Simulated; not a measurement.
Input (PBE-QIDH/def2-TZVPD):

Input:
```yaml
crystal:
  periodic: [false, false, false]
  atoms:
    - {symbol: C, position_ang: [-1.98162240, 0.05350218, -0.04955741]}
    - {symbol: C, position_ang: [-0.64661262, -0.10769500, -0.02088105]}
    - {symbol: C, position_ang: [0.61059884, 0.08118784, 0.01894619]}
    - {symbol: O, position_ang: [1.82236837, 0.09828229, 0.05112541]}
    - {symbol: H, position_ang: [-2.47312991, -0.94822843, -0.10004966]}
basis:
  gaussian:
    orbitals: def2-TZVPD
hamiltonian:
  xc: {name: PBE-QIDH}
total_charge: -1
magnetization: {spin_polarized: false}
correlation: {electrons: outside_noble_gas}
```

Output:

```
Functional definition: PBE-QIDH
integrals: 0.17 GiB planned
1015 factors; integrals over basis functions are off by at most 1.3e-3 eV
mean field: 0.59 GiB planned
mean field evaluation 1: about -5156.4796 eV, gradient 2.9e1 eV
mean field evaluation 2: about -5156.4810 eV, gradient 2.9e1 eV
mean field evaluation 4: about -5158.9321 eV, gradient 3.8e0 eV
mean field evaluation 8: about -5158.9904 eV, gradient 1.7e-1 eV
mean field evaluation 16: about -5158.9907 eV, gradient 1.6e-4 eV
mean field -5158.99069011 eV, -189.5894109719 hartree, gradient 3.6e-6 eV, S^2 0.000000; 0 other end points of the search recorded, 0 dependent functions left out; unrestricted orbitals would lower it
4 core orbitals not correlated
reference -5158.99070515 eV, -189.5894115248 hartree; 10, 10 occupied and 146, 146 virtual orbitals, 1015 factors
second order -21.43569934 eV of doubles, -0.00000000 eV of singles
Total energy: -5166.13593826 eV, -189.8519939985 hartree
```

It need not be the lowest isomer of its formula. Whether it binds its extra electron was not tested at this geometry.
